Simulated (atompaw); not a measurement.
Plane-wave convergence, PAW (atompaw) potential for curium

* Element: Cm
* Generator: atompaw 4.2.0.5
* Type: PAW
* Functional: LDA (PW92)
* Relativity: scalar-relativistic
* Frozen core: [Xe] 4f14 5d10
* Valence charge: 18
* Reference configuration: 5f7 6s2 6p6 6d1 7s0 7p0 (charge +2)
* Partial waves: 6s (bound): rc 2.20 bohr; 7s (bound, empty): rc 2.30 bohr; 6p (bound): rc 2.85 bohr; 7p (bound, empty): rc 3.00 bohr; 6d (bound): rc 2.10 bohr; 6d channel at 2.5 Ry: rc 3.00 bohr; 5f (bound): rc 1.30 bohr; 5f channel at -1 Ry: rc 1.30 bohr
* Local potential: troulliermartins scheme with l = 4 at -0.5 Ry, radius 2.75 bohr
* Core correction: smooth core density matched at 1.65 bohr
* Augmentation charge: sinc compensation charge, radius 2.50 bohr; PAW radius 3.00 bohr; waves and projectors: custom rrkj vanderbiltortho

The pseudo-atom Hamiltonian at the reference potential is diagonalised in spherical Bessel functions j_l(qr) that vanish at 20 bohr, with q² up to the cutoff. All-electron valence levels (Ry): 6s -5.1679, 7s -1.1871, 6p -2.9440, 7p -0.7757, 6d -1.0872, 5f -1.5358.

Q: How do the lowest levels (Ry) of each channel move with the cutoff, and are there ghosts?

A:

```
cutoff (Ry)     s #1     s #2     s #3     p #1     p #2     d #1     f #1     f #2  Σ f·Δε (mRy)
          8  -5.1483  -1.1476  -0.4614  -2.9350  -0.7754  -1.0025  -0.3499  -0.1942        8479.3
         21  -5.1678  -1.1870  -0.4746  -2.9439  -0.7757  -1.0868  -0.4091  -0.2255        7888.1
         45  -5.1679  -1.1871  -0.4748  -2.9440  -0.7757  -1.0872  -1.2098  -0.3104        2282.2
         70  -5.1679  -1.1872  -0.4748  -2.9440  -0.7757  -1.0872  -1.5229  -0.3176          90.3
        120  -5.1679  -1.1872  -0.4748  -2.9440  -0.7757  -1.0872  -1.5353  -0.3179           3.4
        230  -5.1679  -1.1872  -0.4748  -2.9440  -0.7757  -1.0872  -1.5358  -0.3179           0.3
        400  -5.1679  -1.1872  -0.4748  -2.9440  -0.7757  -1.0872  -1.5358  -0.3179           0.0
```

Result: no extra level below or beside the all-electron valence levels (s, p, d, f tested); 10 mRy is reached at 110 Ry and 1 mRy at 180 Ry.

The atompaw run behind this took 9.3 s of wall time on one thread (processor not recorded).
